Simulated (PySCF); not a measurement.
Excitation energy of Po⁺ by level of theory

Po⁺ [Xe] 4f14 5d10 6s2 6p3 (4S) → Po⁺ [Xe] 4f14 5d10 6s1 6p4 (4P), as a difference of total energies. All numbers are calculated (PySCF 2.14, scalar relativity by spin-free X2C-1e, in x2c-QZVPPall). The calculations carry no spin-orbit coupling.

```csv
method,excitation energy (eV)
UHF,11.451
TPSS,11.850
MN15,11.958
```

Spin-orbit coupling is strong in these open shells (close to jj coupling). The scalar numbers leave it out and a first-order estimate fails, so it can dominate the gap to the real levels.
